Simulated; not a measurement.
The numbers below are computed, except where a source is named.
Species: Co4+. Configuration: [Ne] 3s2 3p5 3d5 4f1 (not the ground configuration). Level of theory: non-relativistic Kohn-Sham, r2SCAN, spin-polarised, spherical densities, point nucleus; open shells are filled with parallel spins first; meta-GGA in the generalised Kohn-Sham scheme (a radial shooting solver on a logarithmic mesh with Libxc functionals).

Unscreened Slater integrals over Kohn-Sham orbitals (cm^-1). They are taken over the spin-up orbitals.

\begin{tabular}{lr}
integral & value \\ \hline
F0(4f,4f) & 58136 \\
F2(4f,4f) & 31512 \\
F4(4f,4f) & 20794 \\
F6(4f,4f) & 15299 \\
F0(4f,3d) & 73684 \\
F2(4f,3d) & 9942.3 \\
F4(4f,3d) & 3508.5 \\
G1(4f,3d) & 4334.7 \\
G3(4f,3d) & 2480.1 \\
G5(4f,3d) & 1697.1 \\
F0(4f,3p) & 73790 \\
F2(4f,3p) & 9064.9 \\
G2(4f,3p) & 2204.1 \\
G4(4f,3p) & 1425.2 \\
F0(4f,3s) & 73822 \\
G3(4f,3s) & 1474.6 \\
F0(3d,3d) & 245270 \\
F2(3d,3d) & 118840 \\
F4(3d,3d) & 75081 \\
F0(3d,3p) & 249210 \\
F2(3d,3p) & 121350 \\
G1(3d,3p) & 147690 \\
G3(3d,3p) & 91738 \\
F0(3d,3s) & 252240 \\
G2(3d,3s) & 113310 \\
F0(3p,3p) & 255400 \\
F2(3p,3p) & 129070 \\
F0(3p,3s) & 258350 \\
G1(3p,3s) & 171800 \\
F0(3s,3s) & 261620 \\
\end{tabular}

Derived for the open shells (J is the average intra-shell exchange parameter used in DFT+U). 3p: J = F2/5 = 25810 cm^-1. 3d: Racah B = F2/49 - 5 F4/441 = 1574 cm^-1, C = 35 F4/441 = 5959 cm^-1, C/B = 3.79, F4/F2 = 0.632, J = (F2 + F4)/14 = 13850 cm^-1. 4f: F4/F2 = 0.660, F6/F2 = 0.485, J = (286 F2 + 195 F4 + 250 F6)/6435 = 2625 cm^-1.

Run time: the run behind this took 0.23 s on one thread of Intel Xeon Platinum 8259CL. The host was shared with other jobs.
